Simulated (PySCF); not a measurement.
Compound: C₆H₅FNO (doublet state).
Atom-mapped SMILES: `[N:1]#[C:2][C@@H:3]1[CH:4][C@@H:5]([F:6])[O:7][CH:8]=[CH:9]1` (hydrogens: H10 on C3; H11 on C4; H12 on C5; H13 on C8; H14 on C9)

Structure used (GFN2-xTB), in Å, numbered top down from 1:
```
atom  x, y, z in Å
N1    -1.0846    3.0673   -0.6583
C2    -0.8423    1.9524   -0.6973
C3    -0.5160    0.5354   -0.7279
C4    -1.0730   -0.1435    0.4638
C5    -0.2830   -1.2228    1.0785
F6    -0.4298   -2.4009    0.2987
O7     1.0758   -0.9741    1.1680
C8     1.6398   -0.3177    0.1154
C9     0.9793    0.3632   -0.8100
H10   -0.9802    0.1414   -1.6540
H11   -2.0627    0.0754    0.8148
H12   -0.6351   -1.5087    2.0764
H13    2.7148   -0.4150    0.1295
H14    1.4965    0.8471   -1.6197
```

Method used: UKS B3LYP, pcH-1 on C F H N O, non-relativistic, mean-field spin-orbit, GIAO in PySCF 2.14.0. Isolated species at its GFN2-xTB geometry (one conformer only). The geometry wasn't refined by DFT: couplings that depend on bond lengths, twists or pyramidal angles can differ widely from those at the functional's own minimum. The SCF solution wasn't tested for stability.

(1) The isotropic 13C couplings are +91.6, +47.2, -32.8, -26.3, +5.3, -2.8 MHz. Assign them to C2; C3; C4; C5; C8; C9.

(2) The isotropic 1H couplings are +150.6, -64.1, +6.9, +3.6, -1.2 MHz. Assign them to H10; H11; H12; H13; H14.

## Answers

(1) 
| site | a_iso (MHz) | ρ(0) (bohr⁻³) | position | distance from C4 (Å) | spin population | largest \|T\| (MHz) |
| --- | --- | --- | --- | --- | --- | --- |
| C2 | +47.2 | +0.0420 | 2 bonds from C4 | 2.41 | +0.02 | 4.2 |
| C3 | -32.8 | -0.0291 | 1 bond from C4 | 1.48 | -0.08 | 2.2 |
| C4 | +91.6 | +0.0815 | largest spin population | 0.00 | +1.01 | 162.1 |
| C5 | -26.3 | -0.0234 | 1 bond from C4 | 1.47 | -0.04 | 2.3 |
| C8 | -2.8 | -0.0025 | 3 bonds from C4 | 2.74 | 0.00 | 1.7 |
| C9 | +5.3 | +0.0047 | 2 bonds from C4 | 2.47 | +0.01 | 2.4 |

(2) 
```json
{"site": "H10", "a_iso (MHz)": "+150.6", "ρ(0) (bohr⁻³)": "+0.0337", "position": "β, 2 bonds from C4", "distance from C4 (Å)": "2.14", "bound to": "C3", "spin population there": "-0.08", "largest |T| (MHz)": "8.7"}
{"site": "H11", "a_iso (MHz)": "-64.1", "ρ(0) (bohr⁻³)": "-0.0143", "position": "α, 1 bond from C4", "distance from C4 (Å)": "1.07", "bound to": "C4", "spin population there": "+1.01", "largest |T| (MHz)": "39.8"}
{"site": "H12", "a_iso (MHz)": "+6.9", "ρ(0) (bohr⁻³)": "+0.0015", "position": "β, 2 bonds from C4", "distance from C4 (Å)": "2.16", "bound to": "C5", "spin population there": "-0.04", "largest |T| (MHz)": "10.0"}
{"site": "H13", "a_iso (MHz)": "+3.6", "ρ(0) (bohr⁻³)": "+0.0008", "position": "4 bonds from C4", "distance from C4 (Å)": "3.81", "bound to": "C8", "spin population there": "0.00", "largest |T| (MHz)": "2.5"}
{"site": "H14", "a_iso (MHz)": "-1.2", "ρ(0) (bohr⁻³)": "-0.0003", "position": "γ, 3 bonds from C4", "distance from C4 (Å)": "3.45", "bound to": "C9", "spin population there": "+0.01", "largest |T| (MHz)": "3.5"}
```

ρ(0) is the spin density at the nucleus and T the dipolar tensor. The Mulliken spin populations are largest on C4 (+1.01), C3 (-0.08) and H10 (+0.06). No atom but C4 exceeds +0.15. The positive populations add up to 1.17 and the negative ones to -0.17, together 2S = 1. The angles at C4 add up to 359.7°, so it is planar; its axial dipolar tensor and the negative coupling of its proton fit spin in a p orbital normal to that plane.

Hardware: an Arm Neoverse V2 with one thread, no GPU, shared host with 96 logical CPUs at a one-minute load of 50. Cost: 61 s of wall time (grids of density and orbitals included), 0.97 GiB resident at most.
